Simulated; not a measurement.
`BC(F)Br` + `Cl[SiH2]Br` → `B[SiH](Cl)Br` + `FCBr`  (formal exchange of groups at a B–C bond)

Isolated molecules relaxed with PBE0-D4/def2-TZVP; ΔE leaves out vibrations. CCSD(T)/CBS adds triple-zeta CCSD(T) − MP2 to the extrapolated MP2 energy (def2 sets, frozen cores). DFT in def2-TZVPP. For Br outer-core shells are correlated without core-valence functions, which leaves a few kJ/mol of doubt a bond. Scalar relativity is left out up to krypton. Close contacts that the SMILES don't draw, and that count in the energies: Br···B 2.28 Å in `BC(F)Br`; Br···B 2.50 Å in `B[SiH](Cl)Br`.

```tsv
level	ΔE (kcal/mol)
r2SCAN-D4	10.6
r2SCANh	10.7
```

(1) What does CCSD(T)/CBS give? (Best estimate.)

Largest T1 diagnostic among the species: 0.011.

Answers

(1) The calculation gave: +10.8 kcal/mol. The listed levels differ from it by -0.2, -0.1 kcal/mol.

In def2-TZVPP, CCSD(T) changes the Hartree–Fock value by −1.9 kcal/mol (the triples alone add +0.0 kcal/mol) and MP2 changes it by −0.9 kcal/mol. At CCSD(T), def2-SVP lies +1.2 kcal/mol from the extrapolated value and def2-TZVPP −0.2 kcal/mol. From BLYP to BHLYP (50 % exact exchange), in def2-TZVPP and without D4, ΔE moves by +1.2 kcal/mol.

CCSD(T)/CBS has its own doubt, a few kJ/mol and more with outer-core shells, so smaller differences from it don't rank the levels.

Wall-clock times of runs on species here (5 to 7 atoms): CCSD(T)/def2-SVP single point (4 runs), 0.7 to 5.5 s each; PBE0-D4/def2-TZVP vibrational analysis (4 runs), 14 s to 2.4 min each. They ran on 2 threads of Arm Neoverse V1 or Arm Neoverse V2 (where recorded). Some hosts were shared with other jobs. The program was a development build.
